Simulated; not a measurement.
```yaml
crystal:
  periodic: [false, false, false]
  atoms:
    - {symbol: N, position_ang: [-2.561456, 1.591028, -1.756938]}
    - {symbol: Ga, position_ang: [0.704603, 1.563144, 0.473173]}
    - {symbol: As, position_ang: [3.465629, -3.127268, 0.142838]}
    - {symbol: H, position_ang: [-3.512998, 0.014722, -2.756989]}
    - {symbol: H, position_ang: [-3.973342, 3.495895, -1.811305]}
    - {symbol: H, position_ang: [1.645891, 4.393141, 1.924908]}
    - {symbol: H, position_ang: [3.862719, -3.189499, 3.442109]}
    - {symbol: H, position_ang: [0.584908, -4.886721, 0.361452]}
basis:
  gaussian: {orbitals: "6-31G*", nuclear_model: gaussian}
hamiltonian: {xc: {name: PBE0-DH}}
output: {forces: true}
```

```sh
$ dft run in.yaml --threads 4 --pin off --events-out ev --progress --plain --max-ram 10444MiB
```

Shortened log:

```
Functional definition: PBE0-DH
949 factors; integrals over basis functions are off by at most 3.8e-4 eV
mean field evaluation 1: about -114694.7377 eV, gradient 7.6e1 eV
mean field evaluation 2: about -114694.7397 eV, gradient 7.6e1 eV
mean field evaluation 4: about -114664.6072 eV, gradient 6.5e1 eV
mean field evaluation 8: about -114719.0744 eV, gradient 6.3e0 eV
mean field evaluation 16: about -114719.9449 eV, gradient 4.1e-2 eV
mean field evaluation 32: about -114719.9451 eV, gradient 5.9e-2 eV
mean field evaluation 64: about -114719.9448 eV, gradient 1.6e-1 eV
mean field -114719.94519116 eV, -4215.8802258033 hartree, gradient 2.3e-6 eV, S^2 0.000000; 6 other end points of the search recorded, 0 dependent functions left out; unrestricted orbitals would lower it
19 core orbitals not correlated: weight in the atoms' cores, before any rotation towards them, 1.000 or more for the frozen orbitals, at most 0.000 for the correlated occupied ones
reference -114719.94522493 eV, -4215.8802270445 hartree; 19, 19 occupied and 57, 57 virtual orbitals, 949 factors
second order -43.44029690 eV of doubles, -0.00000000 eV of singles
mean field evaluation 96: about -114719.9448 eV, gradient 7.2e-2 eV
Total energy: -114725.37526204 eV, -4216.0797772278 hartree
Atom 0 at    -2.561456     1.591028    -1.756938 Å, force    -2.937046     0.183095    -1.416088 eV/Å
Atom 1 at     0.704603     1.563144     0.473173 Å, force     0.089182     0.820411     0.403611 eV/Å
Atom 2 at     3.465629    -3.127268     0.142838 Å, force    -0.843018    -0.775546     1.266234 eV/Å
Atom 3 at    -3.512998     0.014722    -2.756989 Å, force     1.270652     3.072655     1.654396 eV/Å
Atom 4 at    -3.973342     3.495895    -1.811305 Å, force     1.801979    -3.197816    -0.152890 eV/Å
Atom 5 at     1.645891     4.393141     1.924908 Å, force    -0.279901    -0.835592    -0.470381 eV/Å
Atom 6 at     3.862719    -3.189499     3.442109 Å, force    -0.162790     0.042617    -1.211341 eV/Å
Atom 7 at     0.584908    -4.886721     0.361452 Å, force     1.060943     0.690177    -0.073542 eV/Å
Dipole moment:    -0.329268     0.159207    -0.553193 e Å
```

In this input the geometry is stretched to more than twice its size. The run converged. The result belongs to that input, not to the molecule as meant.
